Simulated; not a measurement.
Relaxations of different proposals for one formula. C5H11Si, drawn as C=[C][Si](C)(C)C. Multiplicity 2 throughout.

Start A:

```xyz
17

C      2.1670     1.8805    -0.3296
C      1.0512     1.2509    -0.1655
Si    -0.1866    -0.0916     0.0339
C     -1.0377     0.1379     1.7242
C     -1.4620     0.0582    -1.3780
C      0.6071    -1.8355    -0.0543
H      2.2301     2.9646    -0.3596
H      3.1307     1.3868    -0.4558
H     -1.6958    -0.6956     1.9511
H     -1.6357     1.0433     1.7427
H     -0.3096     0.2092     2.5255
H     -1.5540     1.0849    -1.7183
H     -1.1709    -0.5452    -2.2325
H     -2.4466    -0.2737    -1.0617
H      1.4676    -1.9093     0.6037
H     -0.0987    -2.6086     0.2368
H      0.9438    -2.0569    -1.0627
```
Charge 0, spin multiplicity 2.

Method: PBE-D3(BJ)/def2-TZVP, unrestricted.

```
                                                           start  first stationary point                                        final structure  point group; torsions C1-C2-Si3-C4, C4-Si3-C5-H12 (°)  ΔE (kcal/mol)
-  -------------------------------------------------------------  ----------------------  -----------------------------------------------------  -----------------------------------------------------  -------------
A   torsions set: C1-C2-Si3-C4 = 120 deg, C4-Si3-C5-H12 = 90 deg                 minimum                                             same bonds                                            Cs; 120, 58            0.0
B    torsions set: C1-C2-Si3-C4 = 180 deg, C4-Si3-C5-H12 = 0 deg                 minimum                                             same bonds                                           Cs; 120, -62            0.0
C    torsions set: C1-C2-Si3-C4 = -60 deg, C4-Si3-C5-H12 = 0 deg                 minimum                                             same bonds                                            Cs; 121, 58            0.0
D     torsions set: C1-C2-Si3-C4 = 0 deg, C4-Si3-C5-H12 = 90 deg                 minimum                                             same bonds                                              Cs; 0, 61            0.0
E  torsions set: C1-C2-Si3-C4 = 180 deg, C4-Si3-C5-H12 = -60 deg                 minimum                                             same bonds                                             Cs; 0, -59            0.0
F                          flat 2D drawing taken as the geometry    not proven a minimum  complex of C4H8Si + CH3 (closest contact C···H 2.7 Å)                                                     C1           51.9
G                        reference geometry (rough xTB geometry)                 minimum                                             same bonds                                            Cs; 120, 58            0.0
H  torsions set: C1-C2-Si3-C4 = 120 deg, C4-Si3-C5-H12 = 180 deg                 minimum                                             same bonds                                           Cs; 120, 178            0.0
```

ΔE is the electronic energy of the final structure above the lowest one found. Bonds are judged by distance (1.2 times the sum of covalent radii, 1.32 for bridging hydrogen, 1.5 where pieces are held stiffly; atoms across a flat four-ring of two O, N, S or halogen bridges, and doubly bridged s-block atoms, are not joined). These are local relaxations, not a global search.
F: The run left the plane of its flat start without a push: numerical noise or an electronic solution of lower symmetry broke it.
F: The Si3–C4 bond broke and a hydrogen moved from C5 to C2, so the C4H8Si piece is the silene CH2=CH–Si(CH3)=CH2.
F: Which piece holds the spin is not read from the run.
F: Distances between the pieces and their soft modes are only loosely converged.
